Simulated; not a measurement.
All-electron atom: Lv in [Rn] 5f14 6d10 7s2 7p4 (a chosen configuration; the ground configuration is not known). Calculated with a radial shooting solver on a logarithmic mesh with Libxc functionals: scalar-relativistic Kohn-Sham, MS2 meta-GGA, spin-polarised, spherical densities, finite nucleus; open shells are filled with parallel spins first (spin-orbit coupling, left out, can overturn this in heavy ions); meta-GGA in the generalised Kohn-Sham scheme; Fermi nuclear charge, rms radius 6.12 fm (estimated from 0.836 A^(1/3) + 0.57 fm).

X-ray form factor f0, the Fourier transform of the density (f0(0) = 116):

sin(theta)/lambda (1/angstrom),f0 (electrons)
0.05,114.308
0.1,110.040
0.15,104.662
0.2,99.114
0.25,93.751
0.3,88.673
0.4,79.491
0.5,71.643
0.6,65.001
0.8,54.483
1,46.592
1.25,39.322
1.5,34.020
2,26.276

Run time: the run behind this needed 0.26 s of wall time on one thread (processor not recorded).
